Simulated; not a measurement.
U3+, configuration [Rn] 5f3.

Method: scalar-relativistic Kohn-Sham, Slater X-alpha with alpha = 0.764, spin-polarised, spherical densities, finite nucleus; open shells are filled with parallel spins first (spin-orbit coupling, left out, can overturn this in heavy ions); Fermi nuclear charge, rms radius 5.8571 fm; computed with a radial shooting solver on a logarithmic mesh with Libxc functionals.

Energy parts (hartree):
part                   energy
total             -28002.4744
kinetic            32883.0267
electron-nucleus  -70736.9926
Hartree            10365.6085
exchange            -514.1171

Orbitals (lengths in bohr, moments of r in powers of bohr; r(90%) holds 90 % of the orbital's charge):
orbital	occ.	eigenvalue (hartree)	r(90%)
1s up	1	-4263.222	0.0253
1s down	1	-4263.222	0.0253
2s up	1	-798.8053	0.0895
2s down	1	-798.8049	0.0895
2p up	3	-664.8041	0.0873
2p down	3	-664.8037	0.0873
3s up	1	-202.5762	0.217
3s down	1	-202.5646	0.217
3p up	3	-165.3338	0.227
3p down	3	-165.3218	0.227
3d up	5	-132.8596	0.214
3d down	5	-132.8500	0.214
4s up	1	-52.33302	0.457
4s down	1	-52.32428	0.457
4p up	3	-40.14233	0.497
4p down	3	-40.13423	0.497
4d up	5	-27.82791	0.528
4d down	5	-27.81902	0.528
4f up	7	-14.76389	0.547
4f down	7	-14.75124	0.547
5s up	1	-12.33532	0.939
5s down	1	-12.29055	0.938
5p up	3	-8.55264	1.07
5p down	3	-8.49435	1.06
5d up	5	-4.56332	1.28
5d down	5	-4.49014	1.28
5f up	3	-1.00798	2.19
5f down	0	-0.92893	2.24
6s up	1	-2.64977	2.06
6s down	1	-2.56815	2.07
6p up	3	-1.71677	2.52
6p down	3	-1.65028	2.55

The highest occupied level is 5f up at -27.428 eV. The electron density at the nucleus is 6.747e+06 e/bohr^3 (large components only). Spin moment in Bohr magnetons: 3. The density falls to 0.001 e/bohr^3 at r = 3.56 bohr.

The run behind this took 0.33 s of wall time on one thread (processor not recorded).
